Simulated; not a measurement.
Reaction (cleavage of the Ga–Ga bond): `C[O][Ga]([F])[GaH2]` + HCl → `C[O][Ga]([F])[Cl]` + `[GaH3]`

Program: an electronic-structure code. Geometries: PBE0-D4/def2-TZVP. ΔE: electronic, gas phase. CCSD(T)/CBS adds triple-zeta CCSD(T) − MP2 to the extrapolated MP2 energy (def2 sets, frozen cores). This one scheme is used for every species. DFT in def2-TZVPP. B3LYP here is the variant with VWN-RPA as its local correlation; programs differ in this. HSE06 is defined as in plane-wave codes. For Ga outer-core shells are correlated without core-valence functions, which leaves a few kJ/mol of doubt a bond. Scalar relativity is left out up to krypton. One conformer a species, not always the lowest.

| level | ΔE (kJ/mol) | difference from CCSD(T)/CBS |
| --- | --- | --- |
| PBE-D4 | -35.1 | 11.4 |
| r2SCAN-D4 | -51.1 | -4.6 |
| r2SCAN0-D4 | -54.7 | -8.2 |
| HSE06-D4 | -44.8 | 1.7 |
| BHLYP-D4 | -53.5 | -7.0 |
| ωB97M-V | -51.5 | -5.0 |
| B2PLYP | -51.6 | -5.1 |
| r2SCAN | -51.5 | -5.0 |
| PBE0 | -45.8 | 0.7 |
| B3LYP | -45.3 | 1.2 |
| r2SCANh | -53.0 | -6.5 |
| HSE06 | -46.1 | 0.4 |
| HF/def2-SVP | -83.6 | -37.1 |
| HF/def2-TZVPP | -77.5 | -31.0 |
| CCSD(T)/def2-TZVPP | -52.4 | -5.9 |
| MP2/def2-QZVPP | -54.1 | -7.6 |
| CCSD(T)/CBS | -46.5 | 0 |

Largest T1 diagnostic among the species: 0.015.

From BLYP to BHLYP (50 % exact exchange), in def2-TZVPP and without D4, ΔE moves by −19.1 kJ/mol. At CCSD(T), def2-SVP lies −19.7 kJ/mol from the extrapolated value and def2-TZVPP −5.9 kJ/mol.

CCSD(T)/CBS has its own doubt, a few kJ/mol and more with outer-core shells, so smaller differences from it don't rank the levels.

Wall times of runs on species here (2 to 10 atoms): HSE06-D4/def2-TZVPP single point, 1 s on 2 threads; PBE0-D4/def2-TZVP vibrational analysis (4 runs), 1.5 s to 2.6 min each on 2 to 4 threads, plus one NVIDIA H100 GPU for one of the runs. They ran on AMD EPYC 7R13 or Arm Neoverse V1 (where recorded). Some hosts and some GPUs were shared, and the program was a development build.
